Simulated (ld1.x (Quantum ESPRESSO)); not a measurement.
Cutoff test, magnesium (Mg), TM semilocal

ld1.x (Quantum ESPRESSO) 7.5 input, shortened:

```
&input
   title='Mg', zed=12., rel=1, dft='PBE', iswitch=3,
   config='[Ne] 3s1.5 3p0.5'
 /
 &inputp
   pseudotype=1, tm=.true., lloc=1,
   nlcc=.true., new_core_ps=.true.
 /
2
3S  1  0   1.50   0.00  2.80  2.80  0.0
3P  2  1   0.50   0.00  2.55  2.55  0.0
 &test
   configts(1)='3s1.5 3p0.5'
 /
```

The pseudo-atom Hamiltonian at the reference potential is diagonalised in spherical Bessel functions j_l(qr) that vanish at 20 bohr, with q² up to the cutoff. All-electron valence levels (Ry): 3s -0.3838, 3p -0.1270.

**Question.** How do the lowest levels (Ry) of each channel move with the cutoff, and are there ghosts?

**Answer.**

```
cutoff (Ry)     s #1     p #1    p #2  Σ f·Δε (mRy)
          8  -0.3830  -0.1269  0.0263           1.2
         10  -0.3830  -0.1269  0.0263           1.1
         12  -0.3832  -0.1269  0.0263           0.8
         15  -0.3835  -0.1269  0.0263           0.4
         18  -0.3837  -0.1269  0.0263           0.1
        400  -0.3838  -0.1269  0.0263           0.0
```

Result: no extra level below or beside the all-electron valence levels (s, p tested); the semilocal form is local in each channel, so this says nothing of the separable form that plane-wave codes build from it; 10 mRy is reached at 6 Ry and 1 mRy at 12 Ry.

Time and hardware: the calculation behind this took 0.62 s on one thread (processor not recorded).
